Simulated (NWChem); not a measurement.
Everything below was run with NWChem. System: CH3NOSi, charge 0, spin multiplicity 1, at a geometry optimised with PBE0/def2-SVP. The structure started from a generated list of species. Level: G0W0@PBE0/def2-TZVPD, RI basis def2-tzvpd-rifit.

Output (cleaned and shortened):

```
             Northwest Computational Chemistry Package (NWChem) 7.3.0
             --------------------------------------------------------

                                NWChem Input Module
                                -------------------

 Scaling coordinates for geometry "geometry" by  1.889725989
 (inverse scale =  0.529177249)

 Turning off AUTOSYM since
 SYMMETRY directive was detected!

                             Geometry "geometry" -> ""
                             -------------------------

 Output coordinates in angstroms (scale by  1.889725989 to convert to a.u.)

  No.       Tag          Charge          X              Y              Z
 ---- ---------------- ---------- -------------- -------------- --------------
    1 C                    6.0000     1.16574800    -0.01693600     0.00000000
    2 N                    7.0000     0.52277900    -1.12850800     0.00000000
    3 Si                  14.0000    -0.90071000    -0.07016400     0.00000000
    4 O                    8.0000     0.39533800     1.11013100     0.00000000
    5 H                    1.0000     2.25772200     0.13094400     0.00000000
    6 H                    1.0000    -1.73221300    -0.01426100     1.22879800
    7 H                    1.0000    -1.73221300    -0.01426100    -1.22879800

 Effective nuclear repulsion energy (a.u.)     160.8868414695

            Nuclear Dipole moment (a.u.)
            ----------------------------
        X                 Y               Z
 ---------------- ---------------- ----------------
     0.0000018897     0.0000037795     0.0000000000

      Symmetry information
      --------------------

 Group name             Cs
 Group number              2
 Group order               2
 No. of unique centers     6

      Symmetry unique atoms

     1    2    3    4    5    6


 Summary of "ao basis" -> "" (spherical)
 ------------------------------------------------------------------------------
       Tag                 Description            Shells   Functions and Types
 ---------------- ------------------------------  ------  ---------------------
 *                         def2-tzvpd                 on all atoms

 new library libraries.bse/

 Summary of "ri basis" -> "" (spherical)
 ------------------------------------------------------------------------------
       Tag                 Description            Shells   Functions and Types
 ---------------- ------------------------------  ------  ---------------------
 *                      def2-tzvpd-rifit              on all atoms

                                 NWChem DFT Module
                                 -----------------

 Summary of "ao basis" -> "ao basis" (spherical)
 ------------------------------------------------------------------------------
       Tag                 Description            Shells   Functions and Types
 ---------------- ------------------------------  ------  ---------------------
 C                         def2-tzvpd               13       37   6s3p3d1f
 N                         def2-tzvpd               13       37   6s3p3d1f
 Si                        def2-tzvpd               15       43   6s5p3d1f
 O                         def2-tzvpd               14       40   6s4p3d1f
 H                         def2-tzvpd                5        9   3s2p

 Summary of "ao basis" -> "ao basis" (spherical)
 ------------------------------------------------------------------------------
       Tag                 Description            Shells   Functions and Types
 ---------------- ------------------------------  ------  ---------------------
 C                         def2-tzvpd               13       37   6s3p3d1f
 N                         def2-tzvpd               13       37   6s3p3d1f
 Si                        def2-tzvpd               15       43   6s5p3d1f
 O                         def2-tzvpd               14       40   6s4p3d1f
 H                         def2-tzvpd                5        9   3s2p

      Symmetry analysis of basis
      --------------------------

        a'        122
        a"         62

            General Information
            -------------------
          SCF calculation type: DFT
          Wavefunction type:  closed shell.
[...]
   124     -0.227436  4 O  px                90      0.214602  3 Si px
   127     -0.197646  4 O  px                44     -0.186067  2 N  px
   159      0.173487  5 H  s                  7      0.161019  1 C  px
    47     -0.149696  2 N  px               125     -0.135725  4 O  py
    45     -0.126084  2 N  py               128     -0.119209  4 O  py

 Vector   18  Occ=2.000000D+00  E=-3.045468D-01  Symmetry=a"
              MO Center=  5.0D-01, -1.2D-01,  1.0D-14, r^2= 1.9D+00
   Bfn.  Coefficient  Atom+Function         Bfn.  Coefficient  Atom+Function
  ----- ------------  ---------------      ----- ------------  ---------------
   126     -0.309375  4 O  pz                46      0.298495  2 N  pz
   129     -0.271565  4 O  pz                49      0.269376  2 N  pz
   132     -0.199901  4 O  pz                52      0.169937  2 N  pz
     9      0.143280  1 C  pz                12      0.132113  1 C  pz
    15      0.052894  1 C  pz               102     -0.046838  3 Si d -1

 Vector   19  Occ=2.000000D+00  E=-2.966099D-01  Symmetry=a'
              MO Center=  5.4D-01, -7.2D-01, -8.5D-15, r^2= 2.1D+00
   Bfn.  Coefficient  Atom+Function         Bfn.  Coefficient  Atom+Function
  ----- ------------  ---------------      ----- ------------  ---------------
    42      0.331290  2 N  s                 45     -0.297169  2 N  py
    48     -0.239537  2 N  py               125     -0.225086  4 O  py
    43      0.216152  2 N  s                128     -0.192504  4 O  py
    44      0.191226  2 N  px                41      0.183976  2 N  s
    47      0.174184  2 N  px                79     -0.152448  3 Si s

 Vector   20  Occ=0.000000D+00  E=-3.083680D-02  Symmetry=a'
              MO Center= -1.3D+00, -2.0D-02, -4.5D-14, r^2= 4.2D+00
   Bfn.  Coefficient  Atom+Function         Bfn.  Coefficient  Atom+Function
  ----- ------------  ---------------      ----- ------------  ---------------
    43      0.868406  2 N  s                  6     -0.629393  1 C  s
   160     -0.523846  5 H  s                 79     -0.511251  3 Si s
    91     -0.377289  3 Si py               106      0.304811  3 Si d -2
   134     -0.302115  4 O  py               133      0.232550  4 O  px
    13      0.223656  1 C  px                 5      0.204331  1 C  s

 Vector   21  Occ=0.000000D+00  E=-1.428846D-02  Symmetry=a"
              MO Center=  7.9D-01, -2.1D-01,  1.4D-14, r^2= 2.8D+00
   Bfn.  Coefficient  Atom+Function         Bfn.  Coefficient  Atom+Function
  ----- ------------  ---------------      ----- ------------  ---------------
    12      0.367819  1 C  pz                 9      0.352402  1 C  pz
    95     -0.329531  3 Si pz                15      0.291630  1 C  pz
    52     -0.233701  2 N  pz                46     -0.222830  2 N  pz
    49     -0.212880  2 N  pz               166      0.192342  5 H  pz
   169      0.169128  6 H  s                178     -0.169128  7 H  s

 Vector   22  Occ=0.000000D+00  E= 1.216443D-02  Symmetry=a'
              MO Center= -7.0D-01,  1.1D-02, -8.6D-15, r^2= 1.1D+01
   Bfn.  Coefficient  Atom+Function         Bfn.  Coefficient  Atom+Function
  ----- ------------  ---------------      ----- ------------  ---------------
   123      3.356274  4 O  s                 80     -2.628538  3 Si s
    93     -1.793751  3 Si px                79     -1.521835  3 Si s
    13     -1.281638  1 C  px               160      1.180957  5 H  s
    42     -0.982256  2 N  s                 43      0.828493  2 N  s
    14     -0.801961  1 C  py                 6     -0.700875  1 C  s

 center of mass
 --------------
 x =   0.03152121 y =  -0.00282463 z =   0.00000000

 moments of inertia (a.u.)
 ------------------
         145.512062924111          -2.282824957613           0.000000000000
          -2.282824957613         212.621445819853           0.000000000000
           0.000000000000           0.000000000000         336.396299710098

     Multipole analysis of the density
     ---------------------------------

     L   x y z        total         alpha         beta         nuclear
     -   - - -        -----         -----         ----         -------
     0   0 0 0     -0.000000    -19.000000    -19.000000     38.000000

     1   1 0 0     -0.410775     -0.205389     -0.205389      0.000002
     1   0 1 0      0.320820      0.160408      0.160408      0.000004
     1   0 0 1      0.000000      0.000000      0.000000      0.000000

     2   2 0 0    -18.819649    -69.713609    -69.713609    120.607569
     2   1 1 0      1.142515     -0.308368     -0.308368      1.759250
     2   1 0 1     -0.000000     -0.000000     -0.000000      0.000000
     2   0 2 0    -27.023440    -47.190490    -47.190490     67.357539
     2   0 1 1      0.000000      0.000000      0.000000      0.000000
     2   0 0 2    -22.680703    -16.732461    -16.732461     10.784218

 Task  times  cpu:       43.1s     wall:       43.1s

                                NWChem Input Module
                                -------------------

                                 NWChem GW Module
                                 ----------------

                             ***********************
                             ***        GW       ***
                             ***********************

 Summary of "ri basis" -> "ri basis" (spherical)
 ------------------------------------------------------------------------------
       Tag                 Description            Shells   Functions and Types
 ---------------- ------------------------------  ------  ---------------------
 C                      def2-tzvpd-rifit            26       92   9s7p5d4f1g
 N                      def2-tzvpd-rifit            26       92   9s7p5d4f1g
 Si                     def2-tzvpd-rifit            33      129   10s8p7d6f2g
 O                      def2-tzvpd-rifit            26       92   9s7p5d4f1g
 H                      def2-tzvpd-rifit            10       24   5s3p2d

                 Memory Information
                 ------------------
          Available GA per process is          1699.7 MBs
          Available stack per process is        700.0 MBs
          Available heap per process is           0.0 MBs

          Peak memory in Initialization
              Peak GA per process is                 16.1 MBs
              Peak stack per process is               0.4 MBs
              Peak heap per process is               16.6 MBs
              Memory not in MA per process            0.0 MBs

          Peak memory in CDGW Calculation
              Peak GA per process is                 19.8 MBs
              Peak stack per process is               3.5 MBs
              Peak heap per process is                3.9 MBs
              Memory not in MA per process            0.0 MBs

          Computing 2-center integrals
          Computing Inverse Cholesky factor
          Computing 3-center integrals
          Computing Vxc

          Computing Sigma_x
          Computing W(iw) on the imaginary grid
          Solving quasiparticle equations

                  Alpha Orbitals
          State     Energy (eV)     Error (eV)
          -----------------------------------
@GW        16        -12.643           0.002
@GW        17        -12.397           0.002
@GW        18        -10.380           0.005
@GW        19        -10.144           0.004
@GW        20          1.043           0.005
@GW        21          1.799           0.005

     GW Timing Statistics
   ------------------------
   Init.   :          0.1s
     ERIs  :          2.3s
     Distr.:          0.0s
     Vxc   :          4.8s
   Vmo     :          0.0s
   iW      :          4.2s
   I_n     :          0.0s
   R_n     :          0.2s
   GW total:         11.6s

 Task  times  cpu:       11.6s     wall:       11.6s

 Total times  cpu:       54.7s     wall:       54.7s
```

Problem. Write an NWChem input that would produce this output.

Solution. This is not unique; one that fits is 
```
start mol
memory heap 200 mb stack 700 mb global 1700 mb
geometry units angstroms nocenter noautoz
  C      1.165748    -0.016936     0.000000
  N      0.522779    -1.128508     0.000000
  Si    -0.900710    -0.070164     0.000000
  O      0.395338     1.110131     0.000000
  H      2.257722     0.130944     0.000000
  H     -1.732213    -0.014261     1.228798
  H     -1.732213    -0.014261    -1.228798
  symmetry group Cs
end
basis spherical
  * library def2-tzvpd
end
basis "ri basis" bse spherical
  * library def2-tzvpd-rifit
end
dft
  xc pbe0
  iterations 100
  direct
  tolerances tight
end
task dft energy
gw
  method cdgw
  states alpha occ 4 vir 2
end
task dft gw
```
